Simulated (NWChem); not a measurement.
```tsv
	SMILES	formula	geometry optimised at
A	s1c(ncc1)C	C4H5NS	B3LYP/6-31G* (spherical d)
B	n1csc(C)c1	C4H5NS	B3LYP/6-31G* (spherical d)
C	C1(F)(B(F)C=C1)F	C3H2BF3	B3LYP/6-31G* (spherical d)
D	FB1C(=C(F)C1)F	C3H2BF3	B3LYP/6-31G* (spherical d)
```

**Question.** Rank by dipole moment, lowest first, as NWChem gives it at CAM-B3LYP/def2-TZVP. Flexible species stand in one conformer each, which need not be the lowest.

**Answer.** A (1.25 D), D (1.62 D), B (2.06 D), C (3.16 D)
